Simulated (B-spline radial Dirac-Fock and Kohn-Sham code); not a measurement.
**Compton profile of Ds⁶⁷⁺**

System: Ds⁶⁷⁺ in the configuration [Kr] 4d7 (predicted ground configuration).

The run's input, task.json:

```json
{"items": [{
  "Z": 110,
  "q": 67,
  "cfg": [[1, 0, 2], [2, 0, 2], [2, 1, 6], [3, 0, 2], [3, 1, 6], [3, 2, 10], [4, 0, 2], [4, 1, 6], [4, 2, 7]],
  "A": 282,
  "rrms": 6.0522,
  "do": ["scatter"],
  "s": [0.0, 0.05, 0.1, 0.15, 0.2, 0.25, 0.3, 0.35, 0.4, 0.45, 0.5, 0.6, 0.7, 0.8, 0.9, 1.0, 1.1, 1.2, 1.4, 1.6, 1.8, 2.0, 2.5, 3.0, 3.5, 4.0, 5.0, 6.0],
  "pz": [0, 0.1, 0.2, 0.3, 0.4, 0.5, 0.6, 0.8, 1.0, 1.2, 1.4, 1.6, 1.8, 2.0, 2.5, 3.0, 4.0, 5.0, 7.0, 10.0, 15.0, 20.0, 30.0, 40.0, 60.0, 100.0],
  "hv_scatter": [1000, 2000, 5000, 8047.8, 20000, 200000, 500000, 1000000]
}]}
```

Command: `python xray_run.py task.json out`

The computed values come from a radial finite-basis atomic code: the impulse approximation on Dirac-Fock orbitals of the configuration average with a finite nucleus. pz is in atomic units of momentum; subshell profiles are per electron, for a selection of subshells; open shells are spread over both j values by their weights.

| pz | J total | J 2p1/2 | J 3s1/2 | J 4s1/2 | J 4d5/2 |
| --- | --- | --- | --- | --- | --- |
| 0 | 1.306 | 0.00922 | 0.0434 | 0.0760 | 0.0399 |
| 0.8 | 1.302 | 0.00922 | 0.0431 | 0.0744 | 0.0399 |
| 1 | 1.300 | 0.00922 | 0.0430 | 0.0735 | 0.0399 |
| 1.2 | 1.297 | 0.00922 | 0.0428 | 0.0724 | 0.0399 |
| 1.4 | 1.294 | 0.00922 | 0.0426 | 0.0711 | 0.0399 |
| 1.6 | 1.290 | 0.00922 | 0.0424 | 0.0697 | 0.0399 |
| 1.8 | 1.286 | 0.00922 | 0.0421 | 0.0682 | 0.0399 |
| 2 | 1.281 | 0.00922 | 0.0418 | 0.0664 | 0.0399 |
| 2.5 | 1.267 | 0.00922 | 0.0410 | 0.0616 | 0.0398 |
| 3 | 1.250 | 0.00922 | 0.0399 | 0.0563 | 0.0398 |
| 4 | 1.204 | 0.00922 | 0.0374 | 0.0448 | 0.0396 |
| 5 | 1.144 | 0.00921 | 0.0345 | 0.0338 | 0.0389 |
| 7 | 0.9934 | 0.00921 | 0.0277 | 0.0177 | 0.0353 |
| 10 | 0.7483 | 0.00917 | 0.0177 | 0.0101 | 0.0239 |
| 15 | 0.4693 | 0.00902 | 0.00688 | 0.00855 | 0.00659 |
| 20 | 0.3231 | 0.00868 | 0.00361 | 0.00354 | 0.00266 |
| 30 | 0.1601 | 0.00744 | 0.00314 | 0.00105 | 0.00206 |
| 40 | 0.08447 | 0.00578 | 0.00176 | 0.000780 | 0.000839 |
| 60 | 0.02975 | 0.00292 | 0.000237 | 0.000107 | 9.53e-05 |
| 100 | 0.007784 | 0.000676 | 9.50e-05 | 3.03e-05 | 2.44e-06 |

J(0) = 1.306. The 4p3/2 subshell gives the largest part, 16 %.

Mean momentum ⟨p⟩ by subshell (a.u.): 1s1/2 167, 2s1/2 58.9, 2p1/2 75.1, 2p3/2 51.3, 3s1/2 28.1, 3p1/2 33.2, 3p3/2 26.3, 3d3/2 31.3, 3d5/2 29.7, 4s1/2 16.5, 4p1/2 18.5, 4p3/2 16.0, 4d3/2 18.1, 4d5/2 17.4.
